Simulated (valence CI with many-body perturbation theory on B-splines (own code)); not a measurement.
Energy levels of Es LXVIII

Computed by relativistic CI+MBPT: four valence electrons over a frozen Dirac-Fock core [Ar] 3d10, a basis of 11 s, 11 p, 9 d, 7 f, 5 g, 2 h, 1 i functions for each j, with the one-electron correlation potential Σ1, the two-electron term Σ2, the three-electron term Σ3, Breit, model QED; selected CI, second order for the rest (own B-spline code, finite nucleus).

The last digits are not significant, and no measured levels were compared; by estimate large intervals hold to a few tenths of a per cent, small ones and those within an open d or f shell to about a per cent.

Levels 1 to 45 of 71, with energies above the lowest level, (4s^2 4p1/2^2) J=0. "Leading %" is the weight of the configuration and term that name the level; weights of strongly mixed levels are sums over their largest components and can fall short. In the jj column 3d3/2^4 stands for four electrons in 3d with j = 3/2. Lifetimes count E1, E2, E3, M1 and M2 decay at the calculated energies, and are blank where another channel may lead or the interval is too uncertain; long ones can be off by a factor of two.

| No. | Configuration | Term | J | E (eV) | Leading % | Lifetime | Leading jj |
| --- | --- | --- | --- | --- | --- | --- | --- |
| 1 | 4s2 4p2 | 3P | 0 | 0.0 | 68 |  | 4s^2 4p1/2^2 (100 %) |
| 2 | 4s2 4p2 | 3P | 1 | 460.9 | 100 | 1.75 ns | 4s^2 4p1/2 4p3/2 (100 %) |
| 3 | 4s2 4p2 | 1D | 2 | 467.1 | 66 | 12.9 ns | 4s^2 4p1/2 4p3/2 (100 %) |
| 4 | 4s 4p3 | 3P° | 2 | 630.1 | 48 | 14.9 ps | 4s 4p1/2^2 4p3/2 (99 %) |
| 5 | 4s 4p3 | 3D° | 1 | 651.6 | 30 | 211 fs | 4s 4p1/2^2 4p3/2 (94 %) |
| 6 | 4s2 4p 4d | 3F° | 2 | 705.1 | 75 | 19.7 ps | 4s^2 4p1/2 4d3/2 (100 %) |
| 7 | 4s2 4p 4d | 3D° | 1 | 734.6 | 48 | 61.2 fs | 4s^2 4p1/2 4d3/2 (94 %) |
| 8 | 4s2 4p 4d | 3P° | 2 | 812.5 | 47 | 769 fs | 4s^2 4p1/2 4d5/2 (99 %) |
| 9 | 4s2 4p 4d | 3F° | 3 | 814.3 | 48 | 982 fs | 4s^2 4p1/2 4d5/2 (99 %) |
| 10 | 4s 4p2 4d | 3D | 1 | 876.2 | 47 | 6.79 ps | 4s 4p1/2^2 4d3/2 (100 %) |
| 11 | 4s 4p2 4d | 3D | 2 | 882.4 | 30 | 6.74 ps | 4s 4p1/2^2 4d3/2 (99 %) |
| 12 | 4s2 4p2 | 3P | 2 | 933.1 | 65 | 379 ps | 4s^2 4p3/2^2 (99 %) |
| 13 | 4s2 4p2 | 1S | 0 | 946.9 | 67 | 397 ps | 4s^2 4p3/2^2 (99 %) |
| 14 | 4s 4p2 4d | 3D | 3 | 979.6 | 37 | 952 fs | 4s 4p1/2^2 4d5/2 (98 %) |
| 15 | 4s 4p2 4d | 3F | 2 | 991.8 | 26 | 881 fs | 4s 4p1/2^2 4d5/2 (98 %) |
| 16 | 4s2 4p 4f | 3G | 3 | 1073.1 | 73 | 1.20 ps | 4s^2 4p1/2 4f5/2 (99 %) |
| 17 | 4s2 4p 4f | 3F | 2 | 1083.0 | 46 | 1.24 ps | 4s^2 4p1/2 4f5/2 (99 %) |
| 18 | 4s 4p3 | 3D° | 2 | 1083.4 | 49 | 512 fs | 4s 4p1/2 4p3/2^2 (98 %) |
| 19 | 4s 4p3 | 3D° | 3 | 1097.5 | 98 | 619 fs | 4s 4p1/2 4p3/2^2 (98 %) |
| 20 | 4s 4p3 | 3P° | 0 | 1105.8 | 95 | 284 fs | 4s 4p1/2 4p3/2^2 (95 %) |
| 21 | 4s2 4p 4f | 3D | 3 | 1107.9 | 52 | 1.73 ps | 4s^2 4p1/2 4f7/2 (98 %) |
| 22 | 4s2 4p 4f | 3G | 4 | 1108.4 | 42 | 2.24 ps | 4s^2 4p1/2 4f7/2 (99 %) |
| 23 | 4s 4p3 | 3P° | 1 | 1118.2 | 40 | 163 fs | 4s 4p1/2 4p3/2^2 (95 %) |
| 24 | 4s 4p3 | 1D° | 2 | 1119.6 | 70 | 120 fs | 4s 4p1/2 4p3/2^2 (92 %) |
| 25 | 4s 4p3 | 3S° | 1 | 1122.0 | 33 | 94.2 fs | 4s 4p1/2 4p3/2^2 (99 %) |
| 26 | 4s2 4p 4d | 3D° | 2 | 1191.0 | 49 | 68.9 fs | 4s^2 4p3/2 4d3/2 (91 %) |
| 27 | 4s2 4p 4d | 3F° | 3 | 1193.0 | 49 | 104 fs | 4s^2 4p3/2 4d3/2 (98 %) |
| 28 | 4s2 4p 4d | 3P° | 0 | 1193.9 | 95 | 86.0 fs | 4s^2 4p3/2 4d3/2 (95 %) |
| 29 | 4s2 4p 4d | 3P° | 1 | 1194.0 | 54 | 81.4 fs | 4s^2 4p3/2 4d3/2 (95 %) |
| 30 | 4s 4p2 4f | 3F° | 2 | 1245.4 | 45 | 883 fs | 4s 4p1/2^2 4f5/2 (99 %) |
| 31 | 4s 4p2 4f | 3F° | 3 | 1247.6 | 30 | 1.10 ps | 4s 4p1/2^2 4f5/2 (98 %) |
| 32 | 4s2 4p 4d | 3F° | 4 | 1267.4 | 99 | 1.29 ns | 4s^2 4p3/2 4d5/2 (99 %) |
| 33 | 4s2 4p 4d | 3P° | 2 | 1276.1 | 43 | 1.25 ps | 4s^2 4p3/2 4d5/2 (98 %) |
| 34 | 4s 4p2 4f | 3F° | 4 | 1276.8 | 39 | 1.96 ps | 4s 4p1/2^2 4f7/2 (99 %) |
| 35 | 4s 4p2 4f | 3F° | 3 | 1282.5 | 25 | 1.72 ps | 4s 4p1/2^2 4f7/2 (98 %) |
| 36 | 4p4 | 3P | 2 | 1287.3 | 58 | 147 fs | 4p1/2^2 4p3/2^2 (87 %) |
| 37 | 4s2 4p 4d | 3D° | 3 | 1293.1 | 64 | 433 fs | 4s^2 4p3/2 4d5/2 (97 %) |
| 38 | 4s2 4p 4d | 1P° | 1 | 1298.4 | 62 | 659 fs | 4s^2 4p3/2 4d5/2 (98 %) |
| 39 | 4p4 | 1S | 0 | 1300.0 | 56 | 150 fs | 4p1/2^2 4p3/2^2 (85 %) |
| 40 | 4s 4p2 4d | 5D | 1 | 1323.1 | 50 | 3.88 ps | 4s 4p1/2 4p3/2 4d3/2 (100 %) |
| 41 | 4s 4p2 4d | 5D | 0 | 1323.2 | 79 | 1.25 ps | 4s 4p1/2 4p3/2 4d3/2 (93 %) |
| 42 | 4s 4p2 4d | 5F | 2 | 1324.0 | 43 | 660 fs | 4s 4p1/2 4p3/2 4d3/2 (94 %) |
| 43 | 4s 4p2 4d | 5F | 3 | 1328.3 | 41 | 2.75 ps | 4s 4p1/2 4p3/2 4d3/2 (98 %) |
| 44 | 4s 4p2 4d | 3G | 4 | 1341.2 | 33 | 9.98 ps | 4s 4p1/2 4p3/2 4d3/2 (97 %) |
| 45 | 4s 4p2 4d | 3F | 2 | 1352.0 | 62 | 156 fs | 4s 4p1/2 4p3/2 4d3/2 (95 %) |

The ionisation energy to 4s2 4p 2P°_1/2 of the next ion comes out as 5258.7 eV (NIST: 5260 ± 40 eV (theoretical)). All 71 levels together are meant to be complete up to 1506.0 eV.

The calculation behind this took 3.4 min of wall time on one thread of Arm Neoverse V1. The host was shared with other jobs, which can slow a run.
